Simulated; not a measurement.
Nudged elastic band run: CH$_{7}$B$_{2}$FOSi

Input:

```yaml
crystal:
  periodic: [false, false, false]
  atoms:
    - { symbol: B, position_ang: [-1.897497, -1.800935, 0.404853] }
    - { symbol: O, position_ang: [-0.698788, -1.133775, 0.363503] }
    - { symbol: C, position_ang: [-0.728198, 0.294915, 0.617802] }
    - { symbol: F, position_ang: [0.420105, 0.589202, 1.592866] }
    - { symbol: B, position_ang: [0.441589, 1.245269, 0.121203] }
    - { symbol: Si, position_ang: [1.883706, 0.605805, -1.057444] }
    - { symbol: H, position_ang: [-1.838341, -2.952658, 0.154298] }
    - { symbol: H, position_ang: [-2.908787, -1.247269, 0.670471] }
    - { symbol: H, position_ang: [-1.680893, 0.634215, 1.110423] }
    - { symbol: H, position_ang: [0.222163, 2.399982, 0.221613] }
    - { symbol: H, position_ang: [1.503001, 0.814587, -2.448454] }
    - { symbol: H, position_ang: [2.172817, -0.812829, -0.896427] }
    - { symbol: H, position_ang: [3.129622, 1.328692, -0.840007] }
basis:
  gaussian: { orbitals: STO-3G }
hamiltonian:
  xc: pbe
  dispersion: d4
neb:
  order_check: false
  images: 9
  f_tol: 0.05
  max_iterations: 23
  optimiser: lbfgs
  climbing: immediate
  final_atoms:
    - { symbol: B, position_ang: [-1.50451349, -1.85122662, -0.03863457] }
    - { symbol: O, position_ang: [-1.26955485, -0.55064124, -0.43264394] }
    - { symbol: C, position_ang: [-0.19226891, 0.5962217, 1.54334824] }
    - { symbol: F, position_ang: [0.20645945, -0.6266756, 2.0277202] }
    - { symbol: B, position_ang: [-0.18412417, 0.81751301, 0.04772695] }
    - { symbol: Si, position_ang: [1.43767908, 0.3492587, -0.98918979] }
    - { symbol: H, position_ang: [-0.8568132, -2.17472722, 0.92082418] }
    - { symbol: H, position_ang: [-1.81167356, -0.23478597, -1.23560038] }
    - { symbol: H, position_ang: [-0.70373421, 1.19570936, 2.34099268] }
    - { symbol: H, position_ang: [-0.76643123, 1.77526425, -0.31801938] }
    - { symbol: H, position_ang: [1.15542032, 0.202311, -2.41303195] }
    - { symbol: H, position_ang: [2.04319141, -0.90674441, -0.56290288] }
    - { symbol: H, position_ang: [2.46686234, 1.37372405, -0.87588936] }
  initial_path:
    images:
      - { positions_ang: [[-1.897497, -1.800935, 0.404853], [-0.698788, -1.133775, 0.363503], [-0.728198, 0.294915, 0.617802], [0.420105, 0.589202, 1.592866], [0.441589, 1.245269, 0.121203], [1.883706, 0.605805, -1.057444], [-1.838341, -2.952658, 0.154298], [-2.908787, -1.247269, 0.670471], [-1.680893, 0.634215, 1.110423], [0.222163, 2.399982, 0.221613], [1.503001, 0.814587, -2.448454], [2.172817, -0.812829, -0.896427], [3.129622, 1.328692, -0.840007]] }
      - { positions_ang: [[-1.91364007, -1.78526425, 0.45622216], [-0.77915188, -1.06876324, 0.27345141], [-0.70147064, 0.26665661, 0.65163497], [0.40832523, 0.38375882, 1.61650881], [0.40914887, 1.23658345, 0.08530964], [1.86858867, 0.61721026, -1.06596278], [-1.79196203, -2.89595404, 0.35504862], [-2.78990913, -1.20916709, 0.46313864], [-1.61534234, 0.65490361, 1.16349381], [0.17370713, 2.39054602, 0.17775934], [1.51571887, 0.84875531, -2.4565589], [2.13988436, -0.80990882, -0.90691082], [3.09660196, 1.33584435, -0.7984349]] }
      - { positions_ang: [[-1.92978313, -1.7695935, 0.50759133], [-0.85951577, -1.00375147, 0.18339982], [-0.67474329, 0.23839822, 0.68546795], [0.39654547, 0.17831565, 1.64015162], [0.37670875, 1.2278979, 0.04941628], [1.85347133, 0.62861552, -1.07448156], [-1.74558307, -2.83925007, 0.55579924], [-2.67103126, -1.17106518, 0.25580628], [-1.54979168, 0.67559223, 1.21656461], [0.12525126, 2.38111004, 0.13390567], [1.52843674, 0.88292362, -2.46466381], [2.10695173, -0.80698864, -0.91739463], [3.06358191, 1.3429967, -0.7568628]] }
      - { positions_ang: [[-1.9459262, -1.75392275, 0.55896049], [-0.93987965, -0.93873971, 0.09334823], [-0.64801593, 0.21013982, 0.71930092], [0.3847657, -0.02712753, 1.66379444], [0.34426862, 1.21921235, 0.01352291], [1.838354, 0.64002077, -1.08300034], [-1.6992041, -2.78254611, 0.75654986], [-2.55215339, -1.13296327, 0.04847392], [-1.48424102, 0.69628084, 1.26963542], [0.07679539, 2.37167406, 0.09005201], [1.54115461, 0.91709193, -2.47276871], [2.07401909, -0.80406846, -0.92787845], [3.03056187, 1.35014905, -0.7152907]] }
      - { positions_ang: [[-1.96206927, -1.738252, 0.61032966], [-1.02024354, -0.87372795, 0.00329664], [-0.62128857, 0.18188143, 0.75313389], [0.37298594, -0.23257071, 1.68743725], [0.3118285, 1.2105268, -0.02237045], [1.82323667, 0.65142603, -1.09151913], [-1.65282513, -2.72584215, 0.95730048], [-2.43327552, -1.09486136, -0.15885844], [-1.41869037, 0.71696945, 1.32270623], [0.02833952, 2.36223808, 0.04619835], [1.55387249, 0.95126024, -2.48087361], [2.04108645, -0.80114828, -0.93836227], [2.99754183, 1.35730141, -0.6737186]] }
      - { positions_ang: [[-1.97821233, -1.72258125, 0.66169882], [-1.10060742, -0.80871619, -0.08675495], [-0.59456122, 0.15362304, 0.78696686], [0.36120617, -0.43801388, 1.71108006], [0.27938837, 1.20184125, -0.05826381], [1.80811934, 0.66283129, -1.10003791], [-1.60644617, -2.66913819, 1.1580511], [-2.31439765, -1.05675945, -0.3661908], [-1.35313971, 0.73765807, 1.37577703], [-0.02011635, 2.3528021, 0.00234468], [1.56659036, 0.98542855, -2.48897852], [2.00815382, -0.7982281, -0.94884608], [2.96452178, 1.36445376, -0.6321465]] }
      - { positions_ang: [[-1.88347257, -1.74831032, 0.52163214], [-1.13439691, -0.7571012, -0.15593274], [-0.51410276, 0.24214277, 0.93824314], [0.33025683, -0.47574623, 1.77440809], [0.18668586, 1.1249756, -0.03706566], [1.73403129, 0.60011677, -1.07786828], [-1.45651957, -2.57025599, 1.11060571], [-2.21385283, -0.89236475, -0.54007272], [-1.22325861, 0.82926833, 1.56882016], [-0.16937932, 2.23729453, -0.06172813], [1.48435635, 0.82880504, -2.4737892], [2.01516134, -0.81993137, -0.87165744], [2.8649899, 1.36630782, -0.68089507]] }
      - { positions_ang: [[-1.7887328, -1.7740394, 0.38156546], [-1.16818639, -0.70548621, -0.22511054], [-0.43364429, 0.3306625, 1.08951942], [0.29930748, -0.51347857, 1.83773612], [0.09398335, 1.04810996, -0.01586751], [1.65994324, 0.53740225, -1.05569866], [-1.30659298, -2.4713738, 1.06316033], [-2.11330801, -0.72797006, -0.71395463], [-1.09337751, 0.92087859, 1.76186329], [-0.3186423, 2.12178696, -0.12580094], [1.40212234, 0.67218153, -2.45859989], [2.02216886, -0.84163463, -0.7944688], [2.76545801, 1.36816188, -0.72964364]] }
      - { positions_ang: [[-1.69399303, -1.79976847, 0.24149878], [-1.20197588, -0.65387122, -0.29428834], [-0.35318583, 0.41918223, 1.24079569], [0.26835814, -0.55121091, 1.90106414], [0.00128085, 0.97124431, 0.00533065], [1.58585518, 0.47468773, -1.03352903], [-1.15666638, -2.3724916, 1.01571495], [-2.01276319, -0.56357536, -0.88783655], [-0.96349641, 1.01248884, 1.95490642], [-0.46790528, 2.00627939, -0.18987375], [1.31988834, 0.51555802, -2.44341058], [2.02917637, -0.86333789, -0.71728016], [2.66592612, 1.37001594, -0.77839221]] }
      - { positions_ang: [[-1.59925326, -1.82549754, 0.10143211], [-1.23576536, -0.60225623, -0.36346614], [-0.27272737, 0.50770196, 1.39207197], [0.2374088, -0.58894326, 1.96439217], [-0.09142166, 0.89437866, 0.0265288], [1.51176713, 0.41197322, -1.01135941], [-1.00673979, -2.27360941, 0.96826956], [-1.91221837, -0.39918066, -1.06171847], [-0.83361531, 1.1040991, 2.14794955], [-0.61716825, 1.89077182, -0.25394657], [1.23765433, 0.35893451, -2.42822127], [2.03618389, -0.88504115, -0.64009152], [2.56639423, 1.37187, -0.82714079]] }
      - { positions_ang: [[-1.50451349, -1.85122662, -0.03863457], [-1.26955485, -0.55064124, -0.43264394], [-0.19226891, 0.5962217, 1.54334824], [0.20645945, -0.6266756, 2.0277202], [-0.18412417, 0.81751301, 0.04772695], [1.43767908, 0.3492587, -0.98918979], [-0.8568132, -2.17472722, 0.92082418], [-1.81167356, -0.23478597, -1.23560038], [-0.70373421, 1.19570936, 2.34099268], [-0.76643123, 1.77526425, -0.31801938], [1.15542032, 0.202311, -2.41303195], [2.04319141, -0.90674441, -0.56290288], [2.46686234, 1.37372405, -0.87588936]] }
```

Launched with:

```bash
$ dft run input.yaml --threads 1 --pin off --max-ram 2048MiB --backend cpu --events-out ev --progress --plain --runs-dir out
```

Output, in part (warnings, iteration lines):

```
NEB end point (image 0): max|allowed force component| = 1.681e-2 eV/Å (the criterion of neb.relax_end_points is 1.000e-2)
NEB end point (image 10): max|allowed force component| = 1.228e-2 eV/Å (the criterion of neb.relax_end_points is 1.000e-2)
NEB iter   1: max|band force component| = 8.317e0 eV/Å  barrier→ = 7.6719 eV  barrier← = 3.0446 eV  CI = image 6  Δτ_max = 0.1397 Å  (433 SCF iters)
NEB iter   2: max|band force component| = 5.014e0 eV/Å  barrier→ = 6.6929 eV  barrier← = 2.0656 eV  CI = image 6  Δτ_max = 0.1308 Å  (267 SCF iters)
NEB iter   3: max|band force component| = 3.912e0 eV/Å  barrier→ = 6.1965 eV  barrier← = 1.5691 eV  CI = image 7  Δτ_max = 0.0608 Å  (267 SCF iters)
NEB iter   4: max|band force component| = 2.820e0 eV/Å  barrier→ = 6.0153 eV  barrier← = 1.3879 eV  CI = image 7  Δτ_max = 0.2000 Å  (265 SCF iters)
NEB iter   5: max|band force component| = 3.573e0 eV/Å  barrier→ = 5.6931 eV  barrier← = 1.0658 eV  CI = image 7  Δτ_max = 0.0547 Å  (271 SCF iters)
NEB iter   6: max|band force component| = 1.958e0 eV/Å  barrier→ = 5.6154 eV  barrier← = 0.9881 eV  CI = image 7  Δτ_max = 0.0489 Å  (266 SCF iters)
NEB iter   7: max|band force component| = 1.653e0 eV/Å  barrier→ = 5.5677 eV  barrier← = 0.9403 eV  CI = image 7  Δτ_max = 0.1600 Å  (266 SCF iters)
NEB iter   8: max|band force component| = 1.805e0 eV/Å  barrier→ = 5.4811 eV  barrier← = 0.8538 eV  CI = image 7  Δτ_max = 0.0365 Å  (257 SCF iters)
NEB iter   9: max|band force component| = 1.124e0 eV/Å  barrier→ = 5.4417 eV  barrier← = 0.8144 eV  CI = image 7  Δτ_max = 0.0244 Å  (271 SCF iters)
NEB iter  10: max|band force component| = 7.989e-1 eV/Å  barrier→ = 5.4206 eV  barrier← = 0.7933 eV  CI = image 7  Δτ_max = 0.0552 Å  (267 SCF iters)
NEB iter  11: max|band force component| = 7.889e-1 eV/Å  barrier→ = 5.3856 eV  barrier← = 0.7583 eV  CI = image 7  Δτ_max = 0.1706 Å  (260 SCF iters)
NEB iter  12: max|band force component| = 2.021e0 eV/Å  barrier→ = 5.2690 eV  barrier← = 0.6416 eV  CI = image 7  Δτ_max = 0.0387 Å  (257 SCF iters)
NEB iter  13: max|band force component| = 1.441e0 eV/Å  barrier→ = 5.2521 eV  barrier← = 0.6248 eV  CI = image 7  Δτ_max = 0.0150 Å  (265 SCF iters)
NEB iter  14: max|band force component| = 7.351e-1 eV/Å  barrier→ = 5.2576 eV  barrier← = 0.6303 eV  CI = image 7  Δτ_max = 0.0337 Å  (251 SCF iters)
NEB iter  15: max|band force component| = 5.789e-1 eV/Å  barrier→ = 5.2801 eV  barrier← = 0.6528 eV  CI = image 7  Δτ_max = 0.0452 Å  (259 SCF iters)
NEB iter  16: max|band force component| = 1.115e0 eV/Å  barrier→ = 5.2872 eV  barrier← = 0.6599 eV  CI = image 7  Δτ_max = 0.0215 Å  (254 SCF iters)
NEB iter  17: max|band force component| = 1.060e0 eV/Å  barrier→ = 5.2786 eV  barrier← = 0.6512 eV  CI = image 7  Δτ_max = 0.0104 Å  (246 SCF iters)
NEB iter  18: max|band force component| = 8.025e-1 eV/Å  barrier→ = 5.2739 eV  barrier← = 0.6466 eV  CI = image 7  Δτ_max = 0.0579 Å  (249 SCF iters)
NEB iter  19: max|band force component| = 5.961e-1 eV/Å  barrier→ = 5.2630 eV  barrier← = 0.6357 eV  CI = image 7  Δτ_max = 0.0928 Å  (258 SCF iters)
NEB iter  20: max|band force component| = 1.429e0 eV/Å  barrier→ = 5.2585 eV  barrier← = 0.6312 eV  CI = image 7  Δτ_max = 0.0217 Å  (258 SCF iters)
NEB iter  21: max|band force component| = 8.045e-1 eV/Å  barrier→ = 5.2396 eV  barrier← = 0.6122 eV  CI = image 7  Δτ_max = 0.0151 Å  (262 SCF iters)
NEB iter  22: max|band force component| = 6.569e-1 eV/Å  barrier→ = 5.2342 eV  barrier← = 0.6068 eV  CI = image 7  Δτ_max = 0.0243 Å  (262 SCF iters)
NEB iter  23: max|band force component| = 5.568e-1 eV/Å  barrier→ = 5.2296 eV  barrier← = 0.6023 eV  CI = image 7  Δτ_max = 0.0542 Å  (259 SCF iters)
Error: NEB band did not converge after 23 iterations: max|band force component| = 5.57e-1 eV/Å (threshold 5.0e-2); raise `neb.max_iterations` in a new run, which can start from the last band evaluated (`neb.initial_path`, with `crystal.atoms` and `neb.final_atoms` set to its first and last images), …
```

It did not converge within its limit. The band didn't meet its force threshold, so its energies are provisional: the largest band force was still 0.56 eV/Å, and over the last iterations the top stayed at 5.24 eV. The orbitals stay closed-shell, which can raise the energy where a bond breaks towards radicals; this wasn't checked here. Limits of this set-up: minimal basis.

Final band (atoms are numbered from 1 in the order of the input):

```json
{"image": "0", "path coordinate (Å)": "0.00", "energy (eV)": "0.00", "B1–H8 (Å)": "1.18", "O2–C3 (Å)": "1.45", "F4–B5 (Å)": "1.61"}
{"image": "1", "path coordinate (Å)": "0.58", "energy (eV)": "0.07", "B1–H8 (Å)": "1.18", "O2–C3 (Å)": "1.44", "F4–B5 (Å)": "1.62"}
{"image": "2", "path coordinate (Å)": "1.21", "energy (eV)": "0.66", "B1–H8 (Å)": "1.19", "O2–C3 (Å)": "1.41", "F4–B5 (Å)": "1.77"}
{"image": "3", "path coordinate (Å)": "1.86", "energy (eV)": "1.88", "B1–H8 (Å)": "1.19", "O2–C3 (Å)": "1.44", "F4–B5 (Å)": "2.28"}
{"image": "4", "path coordinate (Å)": "2.60", "energy (eV)": "1.61", "B1–H8 (Å)": "1.19", "O2–C3 (Å)": "1.51", "F4–B5 (Å)": "2.53"}
{"image": "5", "path coordinate (Å)": "3.46", "energy (eV)": "0.81", "B1–H8 (Å)": "1.18", "O2–C3 (Å)": "1.59", "F4–B5 (Å)": "2.62"}
{"image": "6", "path coordinate (Å)": "4.42", "energy (eV)": "0.70", "B1–H8 (Å)": "1.19", "O2–C3 (Å)": "1.64", "F4–B5 (Å)": "2.63"}
{"image": "7", "path coordinate (Å)": "5.40", "energy (eV)": "5.23", "B1–H8 (Å)": "1.62", "O2–C3 (Å)": "2.21", "F4–B5 (Å)": "2.52"}
{"image": "8", "path coordinate (Å)": "6.10", "energy (eV)": "4.88", "B1–H8 (Å)": "2.09", "O2–C3 (Å)": "2.35", "F4–B5 (Å)": "2.52"}
{"image": "9", "path coordinate (Å)": "6.73", "energy (eV)": "4.72", "B1–H8 (Å)": "2.01", "O2–C3 (Å)": "2.44", "F4–B5 (Å)": "2.48"}
{"image": "10", "path coordinate (Å)": "7.38", "energy (eV)": "4.63", "B1–H8 (Å)": "2.03", "O2–C3 (Å)": "2.53", "F4–B5 (Å)": "2.48"}
```

The run took 12 min on 1 thread of Intel(R) Xeon(R) Platinum 8259CL CPU @ 2.50GHz (Skylake/Cascade Lake), on a shared host, peak memory 0.22 GiB.
